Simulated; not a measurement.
Input (B3LYP-D3(BJ)/def2-TZVP):

Input:
```yaml
crystal:
  periodic: [false, false, false]
  atoms:
    - {symbol: C, position_ang: [0.56435256, 0.11084882, -0.02632888]}
    - {symbol: N, position_ang: [-0.55406200, -0.08305296, 0.01002213]}
basis:
  gaussian:
    orbitals: def2-TZVP
hamiltonian:
  xc: b3lyp
  dispersion: d3bj
magnetization: {spin_polarized: true, initial_magnetization: 1}
relax: {f_tol: 0.002, max_steps: 150}
```

Output:

```
WARN dft: RAYON_NUM_THREADS=1 ignored (pool sized by the plan → 1); use --threads N
Functional definition: B3LYP
integrals: 0.01 GiB planned
335 factors; their error is unknown
mean field: 0.12 GiB planned
mean field evaluation 1: about -2519.4812 eV, gradient 3.4e1 eV
mean field evaluation 2: about -2493.7486 eV, gradient 7.9e1 eV
mean field evaluation 4: about -2523.7529 eV, gradient 2.2e0 eV
mean field evaluation 8: about -2523.7781 eV, gradient 1.0e-1 eV
mean field evaluation 16: about -2523.7876 eV, gradient 1.9e-5 eV
mean field -2523.78761740 eV, -92.7474842548 hartree, gradient 1.9e-5 eV, S^2 0.757918; 1 other end points of the search recorded, 0 dependent functions left out
the calculation of the forces begins
reference -2523.78777478 eV, -92.7474900385 hartree; 7, 6 occupied and 55, 56 virtual orbitals, 335 factors
relax step   1: F+E_penalty+E_count = -2523.81383808 eV  Δ(F+E_penalty+E_count) = +0.000e0 eV  max|allowed force component| = 3.156e0 eV/Å  Δτ_max = 0.0000 Å  (44 SCF iters, accepted)
these checks for a lower state are left out or cut short: starts, cluster_reference, orbital_swaps, neighbouring_geometries, increment
integrals: 0.01 GiB planned
335 factors; their error is unknown
mean field: 0.12 GiB planned
mean field -2523.82890777 eV, -92.7490016479 hartree, gradient 2.0e-5 eV, S^2 0.758225; 0 other end points of the search recorded, 0 dependent functions left out
the calculation of the forces begins
reference -2523.82906517 eV, -92.7490074322 hartree; 7, 6 occupied and 55, 56 virtual orbitals, 335 factors
relax step   2: F+E_penalty+E_count = -2523.85512558 eV  Δ(F+E_penalty+E_count) = -4.129e-2 eV  max|allowed force component| = 4.314e-3 eV/Å  Δτ_max = 0.0133 Å  (38 SCF iters, accepted)
these checks for a lower state are left out or cut short: starts, cluster_reference, orbital_swaps, neighbouring_geometries, increment
integrals: 0.01 GiB planned
335 factors; their error is unknown
mean field: 0.12 GiB planned
mean field evaluation 32: about -2523.8289 eV, gradient 2.7e-3 eV
mean field -2523.82890786 eV, -92.7490016513 hartree, gradient 2.2e-5 eV, S^2 0.758226; 0 other end points of the search recorded, 0 dependent functions left out
the calculation of the forces begins
reference -2523.82906526 eV, -92.7490074356 hartree; 7, 6 occupied and 55, 56 virtual orbitals, 335 factors
relax step   3: F+E_penalty+E_count = -2523.85512566 eV  Δ(F+E_penalty+E_count) = -8.657e-8 eV  max|allowed force component| = 2.459e-4 eV/Å  Δτ_max = 0.0000 Å  (24 SCF iters, accepted)
integrals: 0.01 GiB planned
335 factors; their error is unknown
mean field: 0.12 GiB planned
mean field -2523.82890786 eV, -92.7490016513 hartree, gradient 2.2e-5 eV, S^2 0.758226; 2 other end points of the search recorded, 0 dependent functions left out
the calculation of the forces begins
reference -2523.82906526 eV, -92.7490074356 hartree; 7, 6 occupied and 55, 56 virtual orbitals, 335 factors
Total energy: -2523.85528306 eV, -92.7499709220 hartree
Atom 0 at     0.577422     0.113115    -0.026754 Å, force     0.000246     0.000043    -0.000008 eV/Å
Atom 1 at    -0.567132    -0.085319     0.010447 Å, force    -0.000246    -0.000043     0.000008 eV/Å
Dipole moment:     0.280605     0.048649    -0.009120 e Å
```
